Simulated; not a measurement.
The aim was a calculation of CH3Se2, doublet, at a GFN2-xTB geometry with HF/def2-SV(P).

Input for the program:
Input:
```yaml
crystal:
  atoms:
    - {symbol: C, position_ang: [-2.11547240, -0.41879670, 0.07488089]}
    - {symbol: Se, position_ang: [-0.55419547, 0.77241374, -0.09237170]}
    - {symbol: Se, position_ang: [1.13849247, -0.64326175, 0.06997820]}
    - {symbol: H, position_ang: [-2.07265492, -0.92307861, 1.03673090]}
    - {symbol: H, position_ang: [-3.00980833, 0.19220440, 0.00649221]}
    - {symbol: H, position_ang: [-2.09080048, -1.14751331, -0.73112931]}
basis:
  gaussian:
    orbitals: def2-SV_P_.json
hamiltonian:
  xc: hf
magnetization: {spin_polarized: true, initial_magnetization: 1}
```
The basis file holds def2-SV(P) in the JSON format of the Basis Set Exchange.

It wrote (shortened):

```
Error: YAML parse error: error: line 2 column 3: crystal: missing field `lattice` (a structure is typed as `lattice` and `atoms`, a molecule's as `atoms` in Å alone, or read from a run's directory, `checkpoint`)
 --> <input>:2:3
  |
1 | crystal:
2 |   atoms:
  |   ^ crystal: missing field `lattice` (a structure is typed as `lattice` and `atoms`, a molecule's as `atoms` in Å alone, or read from a run's directory, `checkpoint`)
3 |     - {symbol: C, position_ang: [-2.11547240, -0.41879670, 0.074880…
4 |     - {symbol: Se, position_ang: [-0.55419547, 0.77241374, -0.09237…
  |
```

Task: Why isn't this the intended calculation, and what should change?

Result: periodic was left out. The program stops before any SCF cycle: `Error: YAML parse error: error: line 2 column 3: crystal: missing field 'lattice' (a structure is typed as 'lattice' and 'atoms', a molecule's as 'atoms' in Å alone, or read from a run's directory, 'checkpoint')`. Mend: periodic: [false, false, false].
```diff
 crystal:
+  periodic: [false, false, false]
   atoms:
```
The mended run converges to -4838.67519 Eh.
